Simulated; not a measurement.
The francium ion Fr4+, configuration [Xe] 4f14 5d10 6s1.5 6p3 7p0.5 (fractional occupations, a model configuration). All-electron calculation, scalar-relativistic Kohn-Sham, exchange-only LDA, spin-unpolarised, spherical densities, finite nucleus; Fermi nuclear charge, rms radius 5.6951 fm. Program: a radial shooting solver on a logarithmic mesh with Libxc functionals.

Unscreened Slater integrals over Kohn-Sham orbitals (cm^-1).

| integral | value |
|---|---|
| F0(7p,7p) | 48773 |
| F2(7p,7p) | 26866 |
| F0(7p,6p) | 59446 |
| F2(7p,6p) | 19634 |
| G0(7p,6p) | 3712.0 |
| G2(7p,6p) | 5422.5 |
| F0(7p,6s) | 61059 |
| G1(7p,6s) | 6912.7 |
| F0(7p,5d) | 64170 |
| F2(7p,5d) | 11264 |
| G1(7p,5d) | 2705.8 |
| G3(7p,5d) | 2779.4 |
| F0(6p,6p) | 99120 |
| F2(6p,6p) | 54697 |
| F0(6p,6s) | 106950 |
| G1(6p,6s) | 68044 |
| F0(6p,5d) | 119740 |
| F2(6p,5d) | 41513 |
| G1(6p,5d) | 13836 |
| G3(6p,5d) | 12860 |
| F0(6s,6s) | 118150 |
| F0(6s,5d) | 138270 |
| G2(6s,5d) | 26366 |
| F0(5d,5d) | 192590 |
| F2(5d,5d) | 102020 |
| F4(5d,5d) | 69081 |

Derived for the open shells (J is the average intra-shell exchange parameter used in DFT+U). 6p: J = F2/5 = 10940 cm^-1. 7p: J = F2/5 = 5373 cm^-1.

Timing: the calculation behind this took 0.15 s of wall time on one thread (processor not recorded).
